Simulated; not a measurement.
Total energies of CH$_{5}$GaO$_{2}$ (`O[CH2][GaH][OH]`).

Z-matrix (Å, degrees):
```
C
Ga 1 1.994
O 1 1.425 2 111.7
H 1 1.097 2 112.7 3 -126.7
H 1 1.094 2 108.5 3 116.7
O 2 1.792 1 112.5 3 -5.4
H 2 1.560 1 132.4 3 173.9
H 3 0.959 1 108.5 2 -74.4
H 6 0.961 2 110.9 1 -6.2
```

Charge 0, multiplicity 1. Correlated methods include outer-core shells of Ga, which these sets cover unevenly. Scalar relativity is left out up to krypton. All single points use the PBE0-D4/def2-TZVP geometry. It is one conformer, not always the lowest. Basis def2-TZVPP.

RPA on PBE orbitals: Hartree–Fock energy of these orbitals -2113.77181 Eh, correlation -1.39033 Eh (frozen core).

```tsv
functional	energy without D4 (Eh)	D4 term (kJ/mol)
LDA (SPW92)	-2112.01811	–
PBE	-2116.00011	-14.6
revPBE	-2116.30514	-44.1
BLYP	-2116.53068	-32.2
r2SCAN	-2116.39756	-3.5
PBE0	-2116.04229	-12.3
B3LYP	-2116.56238	-23.6
r2SCANh	-2116.37467	-3.7
r2SCAN0	-2116.34201	-4.1
HSE06 (plane-wave form)	-2116.03256	-11.4
BHLYP	-2116.37664	-18.5
CAM-B3LYP	-2116.55625	-12.4
LC-ωPBE	-2116.14813	–
PBE-QIDH	-2115.68072	–
```

Question: Give the same for B97M-V, ωB97X-V, ωB97M-V, B2PLYP. (Estimate.)

Answer: The calculation gave: 
```tsv
functional	energy without D4 (Eh)	D4 term (kJ/mol)
B97M-V	-2116.08937	–
ωB97X-V	-2116.26609	–
ωB97M-V	-2116.33149	–
B2PLYP	-2116.00783	–
```

B3LYP takes the VWN-RPA correlation (the form of Gaussian; ORCA's B3LYP/G). HSE06 is the plane-wave form, built on full-range PBE exchange. The double hybrids freeze the cores in their second-order part.

LC-ωPBE has ω = 0.4 bohr⁻¹.

Wall-clock times of runs on this molecule (9 atoms): LC-wPBE/def2-TZVPP single point, 1.8 s; PBE0-D4/def2-TZVPP single point, 2 s; wB97X-V/def2-TZVPP single point, 5.5 s; wB97M-V/def2-TZVPP single point, 7.5 s; PBE0-D4/def2-TZVP relaxation, 30 s; PBE0-D4/def2-TZVP vibrational analysis, 1.7 min. They ran on 4 threads of Arm Neoverse V2. The hosts were shared, so the times are rough. The program was a development build.
